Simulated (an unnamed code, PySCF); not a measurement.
Complex: HF (SMILES F) (first 2 atoms) with CH6Si (SMILES C[SiH3]); geometry from B3LYP-D3(BJ)/def2-TZVP.
(charge 0, multiplicity 1):
```xyz
10

F      0.4622     0.6342    -0.3607
H      0.7698     0.1600     0.3807
C     -1.2014     0.5199     2.6556
Si     0.2964    -0.5380     3.0190
H     -0.9048     1.5291     2.3663
H     -1.8417     0.5905     3.5367
H     -1.7883     0.0970     1.8390
H      1.1703    -0.6310     1.8088
H     -0.0782    -1.9256     3.3732
H      1.1324     0.0369     4.0969
```

Interaction energies are E(AB) − E(A) − E(B) at the monomers' geometry in the complex; basis-set methods are counterpoise corrected.

Frozen-core correlation. CBS(a, b) extrapolates the correlation energy as X⁻³ and adds the Hartree–Fock energy of set b. Rows in 6-31G* carry no dispersion term and start afresh at each structure (6-31G* with six Cartesian d functions).

The values were computed with the unnamed code (Gaussian orbitals); PySCF for 6-31G* rows. Values without a source in brackets are computed.

Q: Predict the interaction energy from HF/6-31G*.

A: 0.4 kcal/mol

The unnamed code is an electronic-structure program.
